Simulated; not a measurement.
Pa39+, 52 electrons, occupied as [Kr] 4d10 4f6. Calculated with a radial shooting solver on a logarithmic mesh with Libxc functionals: scalar-relativistic Kohn-Sham, LB94 model potential, spin-polarised, spherical densities, finite nucleus; open shells are filled with parallel spins first (spin-orbit coupling, left out, can overturn this in heavy ions); Fermi nuclear charge, rms radius 5.6995 fm.

Normalised radial functions P(r) = r R(r), r in bohr:

```
   r/bohr * 4s up, o 4p up, + 4f up (the largest magnitude, 2.1, reaches the edge; | marks zero, & curves that meet)
 0.001005                             &   *
 0.001277                             &   *
 0.001637                             &    *
 0.002081                             &     *
 0.002645                             +o    *
 0.003362                             +o     *
 0.004274                             +o      *
 0.005434                             + o     *
 0.006908                             +  o   *
 0.008781                             +   o *
  0.01125                             +   *o
  0.01431                             +*     o
  0.01819                           * +        o
  0.02312                      *      +          o
  0.02939                   *         +          o
  0.03736                 *           |+        o
   0.0475                    *        |+     o
  0.06038                          *  o +
  0.07737                     o       |   +  *
  0.09836              o              |      +       *
    0.125              o              |           +   *
    0.159                      o      |     *          +
   0.2021                  *          |       o             +
   0.2569     *                       |                    o  +
   0.3266  *                          |                      +  o
   0.4151          *                  |                 +  o
    0.532                    *        |         +o
   0.6763                           * |   &
   0.8597                             *&
    1.093                             &
```

4s up: eigenvalue -2753.3 eV, 3 radial nodes at r = 0.0157, 0.0653, 0.174 bohr, <r> = 0.315 bohr, 90 % of the charge inside 0.447 bohr. 4p up: eigenvalue -2419.0 eV, 2 radial nodes at r = 0.0611, 0.180 bohr, <r> = 0.334 bohr, 90 % of the charge inside 0.478 bohr. 4f up: eigenvalue -1754.7 eV, 0 radial nodes, <r> = 0.318 bohr, 90 % of the charge inside 0.478 bohr.

Run time: the calculation behind this took 0.21 s of wall time on one thread (processor not recorded).
